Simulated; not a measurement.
All-electron atom: Es79+ in [Ar] 3d2. Method: Dirac Kohn-Sham, relativistic LDA (MacDonald-Vosko exchange, VWN5 correlation), spin-unpolarised, spherical densities, finite nucleus; open shells fill j = l - 1/2 first; Fermi nuclear charge, rms radius 5.85 fm (estimated from 0.836 A^(1/3) + 0.57 fm); computed with a radial shooting solver on a logarithmic mesh with Libxc functionals.

Spin-orbit splittings of the eigenvalues, e(l+1/2) - e(l-1/2), with zeta = 2 splitting/(2l+1) and mean radii in bohr:

| shell | occ. | splitting (eV) | zeta (eV) | <r> j=l-1/2 | <r> j=l+1/2 |
|---|---|---|---|---|---|
| 2p | 6 | 5522 | 3681 | 0.04024 | 0.05117 |
| 3p | 6 | 1462 | 974.7 | 0.1170 | 0.1340 |
| 3d | 2 | 301.9 | 120.8 | 0.1138 | 0.1188 |
| 4p | 0 | 565.1 | 376.7 | 0.2335 | 0.2567 |

The calculation behind this took 0.07 s of wall time on one thread (processor not recorded).
